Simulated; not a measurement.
Reaction (ligand exchange at the In–C bond): `[InH2][CH]1BO1` + NH₃ → `[NH2][InH2]` + `B1CO1`

Calculated with an electronic-structure code (gas phase, PBE0-D4/def2-TZVP geometries, no zero-point term in ΔE). CBS: MP2 limit from def2 TZ/QZ plus the TZ coupled-cluster correction, frozen cores. This one scheme is used for every species. Functionals use def2-TZVPP. HSE06 is defined as in plane-wave codes. Elements past krypton have def2 core potentials. For In outer-core shells are correlated without core-valence functions, which leaves a few kJ/mol of doubt a bond.

`[InH2][CH]1BO1`:

Cartesian coordinates in Å:
```
In -0.557 -0.976 1.176
C 0.580 -0.039 -0.383
B 0.107 1.121 -1.232
O 0.884 1.460 -0.215
H -1.435 0.027 2.265
H -0.583 -2.698 1.247
H 1.466 -0.563 -0.744
H -0.463 1.669 -2.114
```

NH₃:

Z-matrix (Å, degrees):
```
N
H 1 1.013
H 1 1.013 2 107.1
H 1 1.013 2 107.1 3 -114.5
```

`[NH2][InH2]`:

Cartesian coordinates in Å:
```
N 0.633 0.418 0.734
In -0.570 -0.378 -0.662
H 0.659 0.123 1.695
H 1.283 1.166 0.563
H -0.420 0.310 -2.223
H -1.586 -1.640 -0.108
```

`B1CO1`:

```xyz
6

B     0.398    0.693   -0.342
C    -0.427   -0.477    0.140
O     0.928   -0.049    0.621
H     0.701    1.650   -0.968
H    -0.408   -1.444   -0.354
H    -1.192   -0.373    0.903
```

Is it downhill or uphill in electronic energy at CCSD(T)/CBS, and by how much? (Estimate.)

Computed: Downhill: ΔE = -0.41 eV.

What do these levels give: revPBE-D4, HSE06-D4, PBE, r2SCANh, CAM-B3LYP, MP2/CBS(def2)? (An estimate is asked.)

Computed: revPBE-D4 -0.35, HSE06-D4 -0.37, PBE -0.38, r2SCANh -0.40, CAM-B3LYP -0.48, MP2/CBS(def2) -0.41 eV.

Largest T1 diagnostic among the species: 0.016.

In def2-TZVPP, CCSD(T) changes the Hartree–Fock value by +0.11 eV (the triples alone add +0.02 eV) and MP2 changes it by +0.11 eV. Leaving LDA and LC-ωPBE aside and taking each functional with its dispersion term where it has one, the values, not all of them listed here, spread over 0.11 eV, from CAM-B3LYP-D4 to revPBE-D4. LDA lies −0.04 eV from PBE without D4. At CCSD(T), def2-SVP lies −0.05 eV from the extrapolated value and def2-TZVPP +0.02 eV.

Wall-clock times of runs on species here (4 to 8 atoms): CCSD(T)/def2-SVP single point (4 runs), 0.51 to 5.5 s each on 2 threads; LC-wPBE/def2-TZVPP single point (3 runs), 0.75 to 2.7 s each on 2 threads; PBE-D4/def2-TZVPP single point (4 runs), 1.1 to 2.4 s each on 2 threads; HSE06-D4/def2-TZVPP single point, 1.6 s on 2 threads; CCSD(T)/def2-TZVPP single point (4 runs), 1.6 to 10 s each on 2 threads, plus one NVIDIA H100 GPU for one of the runs; PBE0-D4/def2-TZVP vibrational analysis (4 runs), 7.5 s to 2 min each on 2 threads. They ran on AMD EPYC 7R13 or Arm Neoverse V1 (where recorded). Some hosts and some GPUs were shared, and the program was a development build.
